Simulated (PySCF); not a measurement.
2-fluorothioanisole, C7H7FS.
Numbering: `[CH3:1][S:2][c:3]1[cH:4][cH:5][cH:6][cH:7][c:8]1[F:9]` (hydrogens: H10, H11, H12 on C1; H13 on C4; H14 on C5; H15 on C6; H16 on C7)

Computed with PySCF at PBE0/pcSseg-1 and CAM-B3LYP/def2-SVPD, non-relativistic, on one gas-phase PBE0-D3(BJ)/def2-SVP geometry that isn't relaxed in the solvent. The solvent is an IEF-PCM continuum (van der Waals radii × 1.2). Specific hydrogen bonds and non-electrostatic terms are outside this model.

Gas phase at PBE0/pcSseg-1: HOMO -6.23 eV, LUMO -0.48 eV, dipole 2.57 D.

What does the continuum do to the energy, the frontier levels and the dipole at PBE0/pcSseg-1 in methanol and water?

```csv
solvent,ε,E(solvent) − E(gas) (kJ/mol),polarisation term (kJ/mol),distortion of the solute (kJ/mol),HOMO (eV),LUMO (eV),dipole (D)
methanol,32.61,-21.21,-25.39,4.18,-6.31,-0.50,3.56
water,78.36,-21.92,-26.40,4.48,-6.32,-0.51,3.60
```

Polarisation term: ½ Σ q·V over the induced surface charges. Distortion: the rise of the solute's own energy as its density leaves the gas-phase optimum. From methanol to water the lowering changes by a factor 1.03, Onsager's factor (ε − 1)/(2ε + 1) by 1.03 and ε itself by 2.4.

Which radius a makes the point-dipole formula ΔE = −[(ε − 1)/(2ε + 1)]·μ²/a³ give the value in water, with the gas-phase dipole?

μ = 1.011 au and |ΔE| = 0.00835 Eh give a = 2.07 Å; the farthest nucleus lies 3.95 Å from the centroid of the nuclei, so such a sphere wouldn't even hold the nuclei. The formula assumes a rigid point dipole at the centre of a sphere.

Which Hirshfeld charges (PBE0/pcSseg-1) respond most in methanol (means over atoms taken as equivalent)?

| atoms | environment | gas (e) | solvent (e) | change |
| --- | --- | --- | --- | --- |
| S2 | sulfide sulfur | +0.024 | -0.007 | -0.031 |
| F9 | aryl fluorine | -0.072 | -0.083 | -0.011 |
| H13 | aromatic hydrogen | +0.047 | +0.058 | +0.011 |
| C8 | aromatic C–F carbon | +0.075 | +0.064 | -0.011 |
| H14 | aromatic hydrogen | +0.052 | +0.061 | +0.009 |
| C3 | substituted aromatic carbon | -0.039 | -0.048 | -0.009 |

Which Mayer bond orders change most in methanol?

```json
{"bond": "S2–C3", "length (Å)": "1.760", "gas": "1.106", "solvent": "1.081", "change": "-0.025"}
{"bond": "C8–F9", "length (Å)": "1.333", "gas": "0.931", "solvent": "0.919", "change": "-0.012"}
{"bond": "C1–S2", "length (Å)": "1.798", "gas": "1.009", "solvent": "0.998", "change": "-0.011"}
{"bond": "C5–C6", "length (Å)": "1.392", "gas": "1.443", "solvent": "1.436", "change": "-0.007"}
{"bond": "C1–H10", "length (Å)": "1.098", "gas": "0.953", "solvent": "0.946", "change": "-0.007"}
{"bond": "C8–C3", "length (Å)": "1.402", "gas": "1.291", "solvent": "1.285", "change": "-0.006"}
{"bond": "C3–C4", "length (Å)": "1.399", "gas": "1.333", "solvent": "1.338", "change": "+0.005"}
{"bond": "C4–H13", "length (Å)": "1.090", "gas": "0.961", "solvent": "0.958", "change": "-0.003"}
```

How do the nuclear quadrupole coupling constants eQVzz/h respond in methanol?

```tsv
nucleus	Q (barn)	gas (MHz)	solvent (MHz)	η gas	η solvent
33S at S2	-0.06781	45.06	43.30	0.74	0.76
```

Gas phase at CAM-B3LYP/def2-SVPD: HOMO -7.42 eV, LUMO 0.50 eV, dipole 2.66 D.

What does the continuum do to the energy, the frontier levels and the dipole at CAM-B3LYP/def2-SVPD in methanol and water?

| solvent | ε | E(solvent) − E(gas) (kJ/mol) | polarisation term (kJ/mol) | distortion of the solute (kJ/mol) | HOMO (eV) | LUMO (eV) | dipole (D) |
| --- | --- | --- | --- | --- | --- | --- | --- |
| methanol | 32.61 | -20.47 | -25.20 | 4.73 | -7.47 | 0.53 | 3.79 |
| water | 78.36 | -21.17 | -26.25 | 5.08 | -7.48 | 0.52 | 3.84 |

How does the static polarisability (CAM-B3LYP/def2-SVPD, frozen core, with the continuum's full static response) change?

```
  medium  isotropic (au)  principal values (au)  ⟨r²⟩ of the electrons (bohr²)
     gas           103.6     63.8, 106.1, 140.9                         1415.3
methanol           145.6     91.7, 152.2, 193.0                         1412.9
   water           147.3     93.1, 153.9, 194.7                         1412.9
```

The isotropic value in water is 1.42 times the gas-phase one; no cavity-field correction is applied. ⟨r²⟩ is taken about the centre of nuclear charge.

The values belong to the conformer `[CH3:1][S:2][c:3]1[cH:4][cH:5][cH:6][cH:7][c:8]1[F:9]`: C1–S2–C3–C4 -1°.

Wall times with 16 atoms in the input: PBE0/pcSseg-1 NMR shielding (3 runs), 21 to 27 s each; TDDFT CAM-B3LYP/def2-SVPD (3 runs), 39 s to 1.8 min each. They ran on one thread (processor not recorded). This isn't a like-for-like benchmark.
